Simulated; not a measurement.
`[SiH3]C#CS` + `C[O][Zn][OH]` → `C[O][Zn][O][SiH3]` + `C#CS`  (ligand exchange at the Si–C bond)

Computed with an electronic-structure code on PBE0-D4/def2-TZVP structures; ΔE is electronic, products minus reactants. CCSD(T)/CBS is the MP2 limit (def2-TZVPP, def2-QZVPP) plus CCSD(T) − MP2 in def2-TZVPP, frozen cores. This one scheme is used for every species. Functionals use def2-TZVPP. Scalar relativity is left out up to krypton. One conformer a species, not always the lowest.

```json
{"level": "r2SCAN-D4", "ΔE (eV)": "-0.60"}
{"level": "HF/def2-QZVPP", "ΔE (eV)": "-0.93"}
```

Q: What does CCSD(T)/CBS give? (Best estimate.)

A: the program gave: -0.69 eV. The listed levels differ from it by 0.09, -0.24 eV.

Largest T1 diagnostic among the species: 0.017.

Leaving LDA and LC-ωPBE aside and taking each functional with its dispersion term where it has one, the values, not all of them listed here, spread over 0.30 eV, from BHLYP-D4 to revPBE-D4. In def2-TZVPP, CCSD(T) changes the Hartree–Fock value by +0.22 eV (the triples alone add +0.04 eV) and MP2 by +0.25 eV. From BLYP to BHLYP (50 % exact exchange), in def2-TZVPP and without D4, ΔE moves by −0.20 eV.

Wall-clock times of runs on species here (5 to 11 atoms): revPBE-D4/def2-TZVPP single point (4 runs), 1 to 2.3 s each on 2 to 4 threads, plus one NVIDIA H100 GPU for one of the runs; CCSD(T)/def2-QZVPP single point, 2.2 min on 2 threads. They ran on AMD EPYC 7R13 or Arm Neoverse V1 (where recorded). Some hosts and some GPUs were shared, and the program was a development build.
